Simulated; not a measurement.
Geometry optimisation, UKS PBE-D4/def2-SVP.

input.yaml

```yaml
crystal:
  periodic: [false, false, false]
  atoms:
    - { symbol: Al, position_ang: [-0.022907, -0.016345, -0.090581] }
    - { symbol: Cl, position_ang: [-0.265121, 0.172579, 2.071243] }
    - { symbol: F, position_ang: [1.495571, -0.037144, -0.763163] }
    - { symbol: F, position_ang: [-1.358442, -0.073079, -1.07522] }
    - { symbol: "N", position_ang: [-0.314087, 0.238988, 5.002333] }
    - { symbol: H, position_ang: [-0.227578, -0.800289, 5.120559] }
    - { symbol: H, position_ang: [0.692565, 0.515291, 5.114829] }
magnetization:
  spin_polarized: true
  initial_magnetization: 1
basis:
  gaussian: { orbitals: def2-SVP }
hamiltonian:
  xc: pbe
  dispersion: d4
relax:
  f_tol: 0.03
  max_steps: 50
```

Command:

```bash
$ dft run input.yaml --threads 4 --pin off --max-ram 5120MiB --backend cpu --events-out ev --progress --plain --runs-dir out
```

Task: Where does it end, and by what steps?

Result: It did not converge within its limit. The force dipped under the threshold on the way, but the program's further checks kept it going. After 49 steps the energy has fallen by 0.117 eV; F3 moved furthest, 1.79 Å.

```csv
step,energy less start (eV),largest force component (eV/Å),accepted
0,0.0000,1.466,yes
2,-0.0781,0.427,yes
4,-0.0844,0.183,yes
6,-0.0831,0.164,no
8,-0.0863,0.266,yes
10,-0.0875,0.071,yes
12,-0.0897,0.124,yes
14,-0.0901,0.109,yes
16,-0.0906,0.187,yes
18,-0.0923,0.051,yes
20,-0.0933,0.127,yes
22,-0.0934,0.101,no
24,-0.0945,0.062,yes
26,-0.0950,0.099,yes
28,-0.0955,0.161,yes
30,-0.0970,0.017,yes
32,-0.0970,0.067,no
34,-0.0977,0.093,yes
36,-0.0982,0.130,yes
38,-0.1004,0.129,yes
40,-0.1019,0.061,yes
42,-0.0916,0.335,no
44,-0.1051,0.146,yes
46,-0.1068,0.377,no
48,-0.1129,0.165,yes
49,-0.1175,0.322,yes
```

```xyz
7
Properties=species:S:1:pos:R:3
Al -0.335 0.057 0.533
Cl -1.568 0.684 2.098
F 1.152 -0.622 0.888
F -0.792 0.239 -1.064
N 0.272 0.056 4.644
H 0.247 -0.901 4.221
H 1.024 0.488 4.060
```

Run time: 64 s on 4 threads of Arm Neoverse V1, with other jobs on the host, peak memory 0.17 GiB.
